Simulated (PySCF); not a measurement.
Isomers of C5H10N2OSi, mass 142.056 u with the commonest isotopes. Level of theory: PySCF 2.14.0, PBE0-D3(BJ)/def2-SVP geometry optimisation, gas phase. One conformer each, none proved a minimum here; rigid rotors.

Question: Order these by rotational constant A, largest first.
A. `[CH3:1][CH2:2][O:3][SiH2:4][n:5]1[cH:6][cH:7][n:8][cH:9]1` with C1–C2–O3–Si4 174°, C2–O3–Si4–N5 -56°, O3–Si4–N5–C6 -66°
B. `[CH2:1]=[N:2][Si@H:3]([CH3:4])[O:5][CH2:6][CH2:7][C:8]#[N:9]` with C1–N2–Si3–C4 -122°, N2–Si3–O5–C6 -23°, Si3–O5–C6–C7 -90°, O5–C6–C7–C8 67°
C. `[CH3:1][O:2][C@:3]1([C:4]#[N:5])[CH2:6][CH2:7][NH:8][SiH2:9]1` with C1–O2–C3–C4 60°, O2–C3–C6–C7 -68°, C3–C6–C7–N8 -45°, C6–C7–N8–Si9 25°, C7–N8–Si9–C3 0°
D. `[CH:1]#[C:2][Si:3]1([O:4][CH3:5])[NH:6][CH2:7][CH2:8][NH:9]1` with C2–Si3–O4–C5 32°, C2–Si3–N6–C7 -131°, Si3–N6–C7–C8 30°, N6–C7–C8–N9 -37°, C7–C8–N9–Si3 29°

Answer: A (2634 MHz), D (2027 MHz), C (1956 MHz), B (1882 MHz).

Question: Order these by rotational constant B, smallest first.
A. `[CH2:1]=[N:2][Si@H:3]([CH3:4])[O:5][CH2:6][CH2:7][C:8]#[N:9]` with C1–N2–Si3–C4 -122°, N2–Si3–O5–C6 -23°, Si3–O5–C6–C7 -90°, O5–C6–C7–C8 67°
B. `[CH3:1][CH2:2][O:3][SiH2:4][n:5]1[cH:6][cH:7][n:8][cH:9]1` with C1–C2–O3–Si4 174°, C2–O3–Si4–N5 -56°, O3–Si4–N5–C6 -66°
C. `[CH3:1][O:2][C@:3]1([C:4]#[N:5])[CH2:6][CH2:7][NH:8][SiH2:9]1` with C1–O2–C3–C4 60°, O2–C3–C6–C7 -68°, C3–C6–C7–N8 -45°, C6–C7–N8–Si9 25°, C7–N8–Si9–C3 0°

Answer: B (785.3 MHz), A (1076 MHz), C (1204 MHz).

Question: Order these by rotational constant C, smallest first.
A. `[CH2:1]=[N:2][Si@H:3]([CH3:4])[O:5][CH2:6][CH2:7][C:8]#[N:9]` with C1–N2–Si3–C4 -122°, N2–Si3–O5–C6 -23°, Si3–O5–C6–C7 -90°, O5–C6–C7–C8 67°
B. `[CH3:1][CH2:2][O:3][SiH2:4][n:5]1[cH:6][cH:7][n:8][cH:9]1` with C1–C2–O3–Si4 174°, C2–O3–Si4–N5 -56°, O3–Si4–N5–C6 -66°
C. `[CH:1]#[C:2][Si:3]1([O:4][CH3:5])[NH:6][CH2:7][CH2:8][NH:9]1` with C2–Si3–O4–C5 32°, C2–Si3–N6–C7 -131°, Si3–N6–C7–C8 30°, N6–C7–C8–N9 -37°, C7–C8–N9–Si3 29°
D. `[CH3:1][O:2][C@:3]1([C:4]#[N:5])[CH2:6][CH2:7][NH:8][SiH2:9]1` with C1–O2–C3–C4 60°, O2–C3–C6–C7 -68°, C3–C6–C7–N8 -45°, C6–C7–N8–Si9 25°, C7–N8–Si9–C3 0°

Answer: B (708.9 MHz), A (809.2 MHz), C (894.9 MHz), D (1006 MHz).

```csv
SMILES,point group,Ia (u·Å²),Ib (u·Å²),Ic (u·Å²),κ,μa (D),μb (D),μc (D)
CO[C@]1(C#N)CCN[SiH2]1,C1,258.39,419.64,502.44,-0.58,3.26,2.98,0.20
CCO[SiH2]n1ccnc1,C1,191.86,643.55,712.90,-0.92,2.82,0.71,0.34
C=N[Si@H](C)OCCC#N,C1,268.58,469.69,624.53,-0.50,0.03,1.70,1.07
C#C[Si]1(OC)NCCN1,C1,249.30,463.82,564.76,-0.66,0.21,0.56,0.56
```

Cost: 4 timed runs behind this (PBE0-D3(BJ)/def2-SVP geometry optimisation; inputs of 19 atoms) needed 5.3 to 17 min of wall time each, on one thread of AMD EPYC or Intel Xeon at 2.5 GHz. The hosts were shared with other jobs.
